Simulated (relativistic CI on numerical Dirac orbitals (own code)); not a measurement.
## Slater and spin-orbit integrals, Np XX

Computed by Dirac-Coulomb-Breit CI, orbitals from a KLI potential per configuration, a model potential for QED, unscaled Slater integrals (own radial code, finite nucleus).

Slater integrals F^k, G^k are unscaled and averaged over j, outside the closed core [Kr] 4d10 4f14; ζ comes from projecting the Hamiltonian with its Breit term on Σ l·s of the shell.

- 5s2 5p6 5d6: F^2(5d,5d) = 133950, F^4(5d,5d) = 92372, ζ(5d) = 33740 cm⁻¹; <r>(5d) = 0.7848, <r^2>(5d) = 0.6917 (bohr units).
- 5s2 5p6 5d5 5f: F^2(5d,5d) = 134070, F^4(5d,5d) = 92450, ζ(5d) = 33962, F^2(5d,5f) = 120410, F^4(5d,5f) = 81526, G^1(5d,5f) = 148660, G^3(5d,5f) = 94658, G^5(5d,5f) = 68813, ζ(5f) = 4461.2 cm⁻¹; <r>(5d) = 0.7838, <r^2>(5d) = 0.69, <r>(5f) = 0.9033, <r^2>(5f) = 0.9244 (bohr units).
- 5s2 5p5 5d7: ζ(5p) = 343770, F^2(5d,5d) = 134060, F^4(5d,5d) = 92451, F^2(5p,5d) = 139320, G^1(5p,5d) = 172500, G^3(5p,5d) = 109990, ζ(5d) = 33956 cm⁻¹; <r>(5p) = 0.6996, <r^2>(5p) = 0.548, <r>(5d) = 0.7839, <r^2>(5d) = 0.6902 (bohr units).

Problem. Give the Racah parameters of the d shell in 5s2 5p6 5d6.

Solution. B = F²/49 − 5F⁴/441 = 1686 cm⁻¹ and C = 35F⁴/441 = 7331 cm⁻¹.

In this model ζ of a weakly bound d, f or g electron outside closed shells comes out too small, for d by up to a factor of two or three and at times with the wrong sign; that of an outer p electron is too small as well.

Averages of the first 10 configurations, taken without configuration mixing, which lowers the lowest level and can move excited configurations by several eV; other configurations of the list can lie among them:

```csv
Configuration,Parity,States,Average energy above the lowest level (eV)
5s2 5p6 5d6,even,210,19.8
5s2 5p6 5d5 5f,odd,3528,146.5
5s2 5p5 5d7,odd,720,154.8
5s2 5p6 5d5 6s,even,504,128.5
5s2 5p4 5d8,even,675,291.9
5s2 5p6 5d5 5g,even,4536,253.1
5s 5p6 5d7,even,240,269.1
5s2 5p6 5d5 6p,odd,1512,171.5
5s2 5p6 5d4 6s2,even,210,240.6
5s2 5p6 5d4 5f 6s,odd,5880,256.7
```

The run behind this took 3 s of wall time on one thread (processor not recorded).
